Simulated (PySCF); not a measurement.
Isomers of C8H10.

All values: PBE0/def2-SVPD (PySCF) at GFN2-xTB geometries, gas phase, one conformer each. Core orbitals are frozen in the response; Δα² is half the sum of the squared differences of the principal polarisabilities.

Question: Rank by dipole moment, highest first.
A. `[CH2:1]=[CH:2][CH2:3][C:4]1=[CH:5][CH2:6][CH:7]=[CH:8]1` with C1–C2–C3–C4 121°, C2–C3–C4–C5 111°
B. m-xylene, `Cc1cc(ccc1)C`
C. `[CH2:1]=[CH:2][C:3]#[C:4][CH:5]1[CH2:6][CH2:7][CH2:8]1` with C4–C5–C6–C7 -131°, C5–C6–C7–C8 12°, C6–C7–C8–C5 -12°, C4–C5–C8–C7 131°
D. `[CH:1]1=[CH:2][C:3]1=[CH:4][CH:5]1[CH2:6][CH2:7][CH2:8]1` with C3–C4–C5–C6 128°, C1–C2–C3–C4 180°, C4–C5–C6–C7 131°, C5–C6–C7–C8 -12°, C6–C7–C8–C5 12°
E. 1-methylspiro(2.4)hepta-4,6-diene (`C[C@H]1CC12C=CC=C2`)

Answer: D (1.99 D), E (1.29 D), C (0.78 D), A (0.53 D), B (0.36 D).

Question: Rank by polarisability anisotropy Δα, lowest first.
A. `[CH2:1]=[CH:2][C:3]#[C:4][CH:5]1[CH2:6][CH2:7][CH2:8]1` with C4–C5–C6–C7 -131°, C5–C6–C7–C8 12°, C6–C7–C8–C5 -12°, C4–C5–C8–C7 131°
B. m-xylene (`Cc1cccc(C)c1`)
C. `C1=C[C@@]2(C=C([C@@H]21)C)C`
D. `[CH2:1]=[CH:2][CH2:3][C:4]1=[CH:5][CH2:6][CH:7]=[CH:8]1` with C1–C2–C3–C4 121°, C2–C3–C4–C5 111°
E. `[CH:1]#[C:2][C@H:3]([C:4]#[C:5][CH3:6])[CH2:7][CH3:8]` with C2–C3–C7–C8 -63°
F. `C1=CC2(C[C@@H]2C)C=C1` (1-methylspiro(2.4)hepta-4,6-diene)

Answer: C (3.70 Å³), F (5.71 Å³), E (6.39 Å³), D (7.07 Å³), B (7.48 Å³), A (10.55 Å³).

All values together:

```tsv
SMILES	μ (D)	HOMO (eV)	LUMO (eV)	α (Å³)	Δα (Å³)
C=CC#CC1CCC1	0.78	-6.65	-0.65	14.54	10.55
C#CCCC(=C)C=C	0.69	-6.88	-1.00	14.34	6.97
Cc1cccc(C)c1	0.36	-6.80	-0.09	13.67	7.48
C[C@H]1CC12C=CC=C2	1.29	-6.12	-0.59	13.25	5.71
C1=CC1=CC1CCC1	1.99	-5.75	-0.58	13.65	7.51
C/C=C\C1=CCC=C1	0.66	-6.02	-0.98	14.04	8.76
C#C[C@H](C#CC)CC	0.78	-7.28	0.62	13.82	6.39
CC1=C[C@@]2(C)C=C[C@@H]12	0.39	-6.60	-0.22	12.80	3.70
C=CCC1=CCC=C1	0.53	-6.27	-0.53	13.67	7.07
```

Conformers: `[CH2:1]=[CH:2][C:3]#[C:4][CH:5]1[CH2:6][CH2:7][CH2:8]1` with C4–C5–C6–C7 -131°, C5–C6–C7–C8 12°, C6–C7–C8–C5 -12°, C4–C5–C8–C7 131°; `[CH:1]#[C:2][CH2:3][CH2:4][C:5](=[CH2:6])[CH:7]=[CH2:8]` with C2–C3–C4–C5 -179°, C3–C4–C5–C6 100°, C4–C5–C7–C8 -3°; `[CH:1]1=[CH:2][C:3]1=[CH:4][CH:5]1[CH2:6][CH2:7][CH2:8]1` with C3–C4–C5–C6 128°, C1–C2–C3–C4 180°, C4–C5–C6–C7 131°, C5–C6–C7–C8 -12°, C6–C7–C8–C5 12°; `[CH3:1]/[CH:2]=[CH:3]\[C:4]1=[CH:5][CH2:6][CH:7]=[CH:8]1` with C2–C3–C4–C5 0°; `[CH:1]#[C:2][C@H:3]([C:4]#[C:5][CH3:6])[CH2:7][CH3:8]` with C2–C3–C7–C8 -63°; `[CH2:1]=[CH:2][CH2:3][C:4]1=[CH:5][CH2:6][CH:7]=[CH:8]1` with C1–C2–C3–C4 121°, C2–C3–C4–C5 111°.

Cost: 9 timed runs behind this (TDDFT PBE0/def2-SVPD; inputs of 18 atoms) took 43 s to 3.4 min of wall time each (median 62 s), on one thread of various Arm Neoverse and Intel Xeon processors (where recorded). Some hosts were shared with other jobs.
